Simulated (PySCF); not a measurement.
**Dipole moment and polarisability of AlMe2(OAc)**

AlMe2(OAc), C4H9AlO2.
Structure used (PBE0-D3(BJ)/def2-SVP), in Å, numbered top down from 1:
```
atom  x, y, z in Å
Al1    0.6860   -0.0209    0.4765
C2     0.4046   -0.0534    2.4058
H3    -0.6616   -0.0024    2.6788
H4     0.9133    0.7904    2.9019
H5     0.8143   -0.9753    2.8529
C6     2.4188   -0.0016   -0.4178
H7     2.3320   -0.1242   -1.5095
H8     3.0797   -0.8031   -0.0472
H9     2.9458    0.9510   -0.2365
O10   -0.6144    1.0861   -0.4402
C11   -1.1679    0.0172   -0.8441
C12   -2.3988    0.0404   -1.6806
O13   -0.6332   -1.0734   -0.4737
H14   -2.4391    0.9607   -2.2752
H15   -3.2705    0.0260   -1.0077
H16   -2.4437   -0.8515   -2.3171
```

Level: CAM-B3LYP/def2-SVPD (PySCF), static field, nuclei fixed, core orbitals frozen in the response. The polarisability tensor in these axes (au):

```
x   83.80 -0.06  5.54
y   -0.06 67.93 -0.33
z    5.54 -0.33 78.81
```

Question: Diagonalise the tensor; give its mean and Δα, where Δα² is half the sum of the squared differences of the eigenvalues.

Answer: Principal values 67.92, 75.24 and 87.38 au; mean 76.85 au = 11.39 Å³ = 12.67 × 10⁻⁴⁰ C²·m²/J; Δα = 17.02 au (22 % of the mean).

Question: What is the dipole moment, and where does it point?

Answer: (-1.73, 0.02, -1.14) D, 2.07 D in size, pointing from the negative to the positive side. Measured along this direction, the outermost atoms are H8 at the negative end and H16, H14 and H15 at the positive end.

Question: What depolarisation ratio follows for Rayleigh scattering of linearly polarised light, taking the static tensor?

Answer: ρ = 3Δα²/(45ᾱ² + 4Δα²) = 869.1/(265732 + 1158.9) = 0.00326.

Question: Orientational against electronic polarisability at 400 K (dilute gas, rigid molecules)?

Answer: In Gaussian units μ²/3kT = 25.98 Å³ against 11.39 Å³, a ratio of 2.28; the Debye molar polarisation (4π/3)N_A(α + μ²/3kT) is 94.3 cm³/mol, leaving out the vibrational part.

Question: Find the Langevin capture rate constant for H3+ (3.023 u) meeting this molecule (116.042 u), k = 2.342 × 10⁻⁹ cm³/s × √(α in Å³ / reduced mass in u).

Answer: The reduced mass is 2.95 u, so k = 4.60 × 10⁻⁹ cm³/s. The formula leaves out the permanent dipole, which adds to the capture rate.

Question: Give the principal axes and the span of the nuclei along them.

Answer: Largest value along (0.84, -0.01, 0.54), where the nuclei span 5.87 Å; middle along (-0.54, -0.03, 0.84), 5.14 Å; least along (-0.01, 1.00, 0.03), 2.16 Å. The response follows the extents in order.

One conformer (not necessarily the lowest) at the PBE0-D3(BJ)/def2-SVP geometry, without solvent, vibrations or thermal averaging.

These values come from a run that also computed excited states. The run took 56 s (grids of density and orbitals included) on one thread of an Intel Xeon Platinum 8488C, no GPU, shared host with 96 logical CPUs at a one-minute load of 42, and the process peaked at 1.0 GiB of memory.
